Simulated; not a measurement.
Gas-phase electronic energies from the program, PBE0-D4/def2-TZVP geometries. CCSD(T)/CBS is the MP2 limit (def2-TZVPP, def2-QZVPP) plus CCSD(T) − MP2 in def2-TZVPP, frozen cores. Functionals use def2-TZVPP. For Br outer-core shells are correlated without core-valence functions, which leaves a few kJ/mol of doubt a bond. Scalar relativity is left out up to krypton. Each species was taken in one conformer, which may not be the lowest.

Reaction (isomerisation): `C[SiH2]BBr` → `BC([SiH3])Br`

```json
{"level": "PBE0", "ΔE (kJ/mol)": "123.5"}
{"level": "CCSD/CBS(def2)", "ΔE (kJ/mol)": "117.7"}
```

**Question.** What does CCSD(T)/CBS give? (Best estimate.)

**Answer.** Computed: +117.3 kJ/mol. The listed levels differ from it by 6.2, 0.4 kJ/mol.

Largest T1 diagnostic among the species: 0.011.

The D4 term adds −3.5 kJ/mol with B3LYP and −1.5 kJ/mol with PBE0; it sums over pairs of atoms, weighted by their polarisabilities, and B3LYP, whose exchange is more repulsive, gets the larger term.

B3LYP here is the variant with VWN-RPA as its local correlation; programs differ in this.

CCSD(T)/CBS has its own doubt, a few kJ/mol and more with outer-core shells, so smaller differences from it don't rank the levels.

Wall-clock times of runs on species here (10 atoms): PBE0-D4/def2-TZVPP single point (2 runs), 2.5 to 3.2 s each; CCSD(T)/def2-TZVPP single point (2 runs), 68 s to 2.1 min each. They ran on 4 threads of Arm Neoverse V1 or Intel Xeon at 2.6 GHz. The hosts were shared with other jobs. The program was a development build.
